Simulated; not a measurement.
A set of 12 reactions (ligand exchange), with CCSD(T)/CBS values in kJ/mol:

```tsv
reaction	ΔE
`FCOB[SiH3]` + `C[O][Al]([OH])[OH]` → `C[O][Al]([OH])[O][SiH3]` + `BOCF`	-133.6
`C=NB(F)[SiH3]` + HBr → `C=NB(F)Br` + SiH₄	-87.2
`O[PH][InH2]` + `N[SiH3]` → `OPN[SiH3]` + `[InH3]`	10.4
`C=C(F)B(O)F` + `[NH2][AlH2]` → `OB(F)[NH][AlH2]` + `C=CF`	-83.4
`C[SiH](C)C#N` + `BO` → `BO[SiH](C)C` + `C#N`	-43.4
`[SiH3]C[NH][AlH][SH]` + `C[O][Mg][OH]` → `C[O][Mg][O][SiH3]` + `C[NH][AlH][SH]`	-139.0
`[F][Zr]([F])([F])[SH]` + NH₃ → `[NH2][Zr]([F])([F])[F]` + H₂S	25.7
`[SiH3][O][GeH]` + `SC1CO1` → `[SiH3]SC1CO1` + `[OH][GeH]`	33.1
`[SiH3][O][Al]([O][SiH3])[O][SiH3]` + `[NH2][AlH][Cl]` → `[SiH3][NH][AlH][Cl]` + `[OH][Al]([O][SiH3])[O][SiH3]`	56.7
`[NH]=[Mo](=[NH])([F])[Cl]` + HCl → `[NH]=[Mo](=[NH])([Cl])[Cl]` + H–F	-23.5
`CC[SiH](O)F` + HBr → `CC[SiH](F)Br` + H₂O	4.1
`COB(O)OC` + HCl → `COB(Cl)OC` + H₂O	33.3
```

Computed with an electronic-structure code on PBE0-D4/def2-TZVP structures; ΔE is electronic, products minus reactants. CCSD(T)/CBS adds triple-zeta CCSD(T) − MP2 to the extrapolated MP2 energy (def2 sets, frozen cores). This one scheme is used for every species. Functionals use def2-TZVPP. B3LYP here is the variant with VWN-RPA as its local correlation; programs differ in this. def2 core potentials past Kr. For Br, Ge, In, Mg, Mo, Zr outer-core shells are correlated without core-valence functions, which leaves a few kJ/mol of doubt a bond. Scalar relativity is left out up to krypton. Each species was taken in one conformer, which may not be the lowest.

(1) Give the mean, mean absolute and largest difference (level minus CCSD(T)/CBS, kJ/mol) for: PBE-D4, r2SCAN-D4, PBE0-D4, B3LYP-D4, r2SCAN, PBE0, B3LYP, HF/def2-TZVPP, MP2/def2-TZVPP, SCS-MP2/def2-TZVPP, HF/def2-QZVPP, MP2/def2-QZVPP, HF/CBS(def2), MP2/CBS(def2). (Best estimate.)

The largest T1 diagnostic in the set is 0.021, for `[NH]=[Mo](=[NH])([F])[Cl]` (customary mark 0.02).

CCSD(T)/CBS is a level of theory with its own doubt, and the functionals carry their triple-zeta basis error, so these figures describe this set and don't rank the functionals.

## Answers

(1) The program gave:
```tsv
level	mean	mean absolute	largest
PBE-D4	6.1	11.0	25.0
r2SCAN-D4	3.7	4.6	17.5
PBE0-D4	3.5	6.2	14.3
B3LYP-D4	3.1	3.8	13.5
r2SCAN	3.9	4.7	18.5
PBE0	4.3	6.2	13.4
B3LYP	4.6	5.9	20.7
HF/def2-TZVPP	-1.4	16.1	-32.8
MP2/def2-TZVPP	-3.1	4.2	-17.5
SCS-MP2/def2-TZVPP	-2.1	5.4	-12.9
HF/def2-QZVPP	-1.6	16.9	-35.5
MP2/def2-QZVPP	-4.0	4.5	-20.3
HF/CBS(def2)	-1.6	17.0	-35.9
MP2/CBS(def2)	-4.4	5.0	-22.4
```

Wall-clock times of runs on species here (2 to 16 atoms): PBE-D4/def2-TZVPP single point (45 runs), 0.2 to 6.5 s each on 2 to 8 threads, plus one NVIDIA H100 GPU for 2 of the runs; r2SCAN-D4/def2-TZVPP single point (45 runs), 0.45 to 13 s each on 2 to 8 threads, plus one NVIDIA H100 GPU for 2 of the runs; MP2/def2-QZVPP single point (31 runs), 3.4 to 47 s each on 2 to 8 threads, plus one NVIDIA H100 GPU for 3 of the runs; PBE0-D4/def2-TZVP vibrational analysis (39 runs), 0.8 s to 5.3 min each on 2 to 8 threads, plus one NVIDIA H100 GPU for 2 of the runs. They ran on various AMD EPYC, Arm Neoverse and Intel Xeon processors (where recorded). Some hosts and some GPUs were shared, so the times are rough. The program was a development build.
